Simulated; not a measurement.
Reactions of `BN[Si](C)(O)F`.

Calculated with an electronic-structure code (gas phase, PBE0-D4/def2-TZVP geometries, no zero-point term in ΔE). CCSD(T)/CBS is the MP2 limit (def2-TZVPP, def2-QZVPP) plus CCSD(T) − MP2 in def2-TZVPP, frozen cores. This one scheme is used for every species. DFT in def2-TZVPP. One conformer a species, not always the lowest.

```json
{"reaction": "`BN[Si](C)(O)F` + `[SiH3][SiH2]N[SiH2]Cl` → `BN([SiH2][SiH3])[SiH2]Cl` + `C[Si](N)(O)F`", "CCSD(T)/CBS(def2) (kcal/mol)": "3.2"}
{"reaction": "`BN[Si](C)(O)F` + CH₃NH₂ → `BNC` + `C[Si](N)(O)F`", "CCSD(T)/CBS(def2) (kcal/mol)": "?"}
{"reaction": "`BN[Si](C)(O)F` + `C=CS` → `BSC=C` + `C[Si](N)(O)F`", "CCSD(T)/CBS(def2) (kcal/mol)": "6.5"}
{"reaction": "`BN[Si](C)(O)F` + `CNBN` → `BNBNC` + `C[Si](N)(O)F`", "CCSD(T)/CBS(def2) (kcal/mol)": "3.5"}
{"reaction": "`BN[Si](C)(O)F` + `C#C[SiH2]O` → `BO[SiH2]C#C` + `C[Si](N)(O)F`", "CCSD(T)/CBS(def2) (kcal/mol)": "?"}
{"reaction": "`BN[Si](C)(O)F` + `NCS` → `BSCN` + `C[Si](N)(O)F`", "CCSD(T)/CBS(def2) (kcal/mol)": "7.0"}
```

Problem. Fill in the missing values. (Estimate.)

Solution. The program gave: `BN[Si](C)(O)F` + CH₃NH₂ → `BNC` + `C[Si](N)(O)F`: -5.0 kcal/mol; `BN[Si](C)(O)F` + `C#C[SiH2]O` → `BO[SiH2]C#C` + `C[Si](N)(O)F`: +0.1 kcal/mol.

Largest T1 diagnostic: 0.014, for `BSC=C`.

Wall times of runs on species here (7 to 15 atoms): PBE0-D4/def2-TZVPP single point (14 runs), 0.75 to 8 s each on 2 to 4 threads, plus one NVIDIA H100 GPU for 2 of the runs; CCSD(T)/def2-QZVPP single point, 5.6 min on 4 threads. They ran on various AMD EPYC, Arm Neoverse and Intel Xeon processors (where recorded). Some hosts and some GPUs were shared with other jobs. The program was a development build.
